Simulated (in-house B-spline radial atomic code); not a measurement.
Orbital energies and mean radii along the 14-electron series, configuration 1s2 2s2 2p6 3s2 3p1/2(2). The effective charge is n√(-2ε), a non-relativistic measure. Computed with an all-electron radial atomic-structure program (B-spline basis): Dirac-Hartree-Fock, jj configuration that fills j = l - 1/2 first, finite nuclei.

For ions that NIST doesn't list, the configuration is carried over from the isoelectronic series.

| ion | Z | energy of 2p1/2 (Eh) | mean radius of 2p1/2 (bohr) | energy of 1s1/2 (Eh) | mean radius of 1s1/2 (bohr) | energy of 2p3/2 (Eh) | mean radius of 2p3/2 (bohr) | energy of 3p1/2 (Eh) | mean radius of 3p1/2 (bohr) | effective charge of 2p1/2 |
| --- | --- | --- | --- | --- | --- | --- | --- | --- | --- | --- |
| Hs94+ | 108 | -1612.74 | 0.033553 | -6786.25 | 0.010512 | -1279.88 | 0.045858 | -643.65 | 0.099156 | 113.59 |
| Mt95+ | 109 | -1656.56 | 0.032893 | -6951.87 | 0.010336 | -1306.33 | 0.045368 | -660.35 | 0.097562 | 115.12 |
| Ds96+ | 110 | -1701.58 | 0.032238 | -7121.32 | 0.010162 | -1333.06 | 0.044887 | -677.44 | 0.095987 | 116.67 |
| Rg97+ | 111 | -1747.87 | 0.031589 | -7294.88 | 0.0099885 | -1360.09 | 0.044415 | -694.94 | 0.094429 | 118.25 |
| Cn98+ | 112 | -1795.45 | 0.030945 | -7472.22 | 0.0098172 | -1387.41 | 0.043951 | -712.86 | 0.092887 | 119.85 |
| Fl100+ | 114 | -1894.83 | 0.029671 | -7839.38 | 0.009479 | -1442.92 | 0.043048 | -750.05 | 0.08985 | 123.12 |
| Mc101+ | 115 | -1946.78 | 0.02904 | -8029.71 | 0.0093117 | -1471.11 | 0.042608 | -769.36 | 0.088351 | 124.8 |
| Lv102+ | 116 | -2000.31 | 0.028413 | -8224.34 | 0.0091462 | -1499.6 | 0.042175 | -789.16 | 0.086867 | 126.5 |
| Ts103+ | 117 | -2055.55 | 0.02779 | -8423.91 | 0.0089817 | -1528.38 | 0.04175 | -809.5 | 0.085393 | 128.24 |
| Og104+ | 118 | -2112.59 | 0.027169 | -8628.44 | 0.0088184 | -1557.46 | 0.041332 | -830.38 | 0.083931 | 130 |

Task: How does the screening of 2p1/2 change?

Result: Z less the effective charge goes from -5.59 at Z = 108 to -12.00 at Z = 118.

Cost: 10 timed runs behind this took 0.12 to 0.19 s of wall time each (median 0.13 s), on one thread (processor not recorded).
